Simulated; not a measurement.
Ru(C5H4COMe)2 (C14H14O2Ru), relaxed as a triplet with UKS PBE-D4/def2-SVP, starting from the PBE-D4/def2-SVP geometry of the neutral singlet. Force threshold 0.03 eV/Å.

In the def2 sets Ru takes a core potential; there is no spin–orbit coupling. The relaxation made no stability test and no search for a lower SCF solution. At PBE-D4/def2-SVP a singlet of charge 0 lies 2.37 eV below the triplet, each at its own geometry.

Start:

Cartesian coordinates in Å:
```
Ru -0.012 0.014 0.005
C -0.593 -0.219 -2.067
C -1.398 -1.400 -2.488
C -2.909 -1.270 -2.401
O -0.853 -2.424 -2.885
C 0.853 -0.219 -1.981
C 1.263 1.047 -1.446
C 0.084 1.840 -1.195
C -1.066 1.064 -1.574
H -3.376 -2.235 -2.668
H -3.218 -0.969 -1.379
H -3.270 -0.482 -3.094
H 1.493 -1.055 -2.283
H 2.298 1.355 -1.249
H 0.068 2.864 -0.801
H -2.110 1.395 -1.525
C 1.008 -0.246 1.896
C 2.384 0.294 2.083
C 2.499 1.728 2.571
O 3.370 -0.396 1.848
C 0.725 -1.549 1.331
C -0.699 -1.680 1.213
C -1.310 -0.466 1.699
C -0.261 0.425 2.119
H 3.563 2.023 2.594
H 1.930 2.414 1.911
H 2.069 1.825 3.590
H 1.488 -2.286 1.055
H -1.231 -2.550 0.809
H -2.387 -0.264 1.754
H -0.401 1.420 2.559
```

```tsv
step	energy (eV)	largest force component (eV/Å)	SCF passes
1	-21386.9712	1.565	64
2	-21387.1656	0.725	42
3	-21387.2337	0.425	43
4	-21387.2484	0.243	40
5	-21387.2579	0.144	51
6	-21387.2731	0.319	49
7	-21387.2991	0.195	44
8	-21387.3085	0.279	40
9	-21387.3224	0.060	43
10	-21387.3290	0.068	37
11	-21387.3391	0.180	35
12	-21387.3470	0.215	34
13	-21387.3547	0.170	37
14	-21387.3624	0.135	35
15	-21387.3657	0.169	34
16	-21387.3663	0.212	34
17 (rejected)	-21387.3636	0.291	36
18	-21387.3706	0.062	33
19	-21387.3713	0.044	32
20	-21387.3719	0.059	34
21	-21387.3721	0.026	33
```

Force components are those of the run's own axes.

End:

```xyz
31

Ru    0.218   -0.242   -0.090
C    -0.864   -0.352   -2.302
C    -1.993   -1.213   -2.683
C    -3.391   -0.621   -2.583
O    -1.803   -2.376   -3.059
C     0.510   -0.791   -2.262
C     1.348    0.319   -1.879
C     0.478    1.415   -1.535
C    -0.879    0.966   -1.714
H    -4.123   -1.356   -2.966
H    -3.640   -0.380   -1.527
H    -3.477    0.324   -3.159
H     0.844   -1.778   -2.605
H     2.445    0.329   -1.886
H     0.783    2.421   -1.220
H    -1.772    1.578   -1.539
C     1.259   -0.091    2.139
C     2.382    0.776    2.524
C     2.046    2.127    3.140
O     3.551    0.416    2.342
C     1.411   -1.360    1.469
C     0.109   -1.949    1.276
C    -0.869   -0.976    1.694
C    -0.155    0.193    2.139
H     2.983    2.630    3.440
H     1.509    2.768    2.408
H     1.383    2.019    4.023
H     2.381   -1.834    1.275
H    -0.091   -2.965    0.912
H    -1.959   -1.102    1.701
H    -0.624    1.107    2.526
```

By distances, no bond broke or formed. The bond that changes most is Ru1–C17, from 2.16 to 2.46 Å (atoms count from 1).

No frequencies were taken in this run, so the end may be a saddle point.

Run time 95 s (2 threads of AMD EPYC 7R13 on a shared host and a share (18 GiB) of an NVIDIA H100 80GB HBM3), peak host memory 1 GiB.
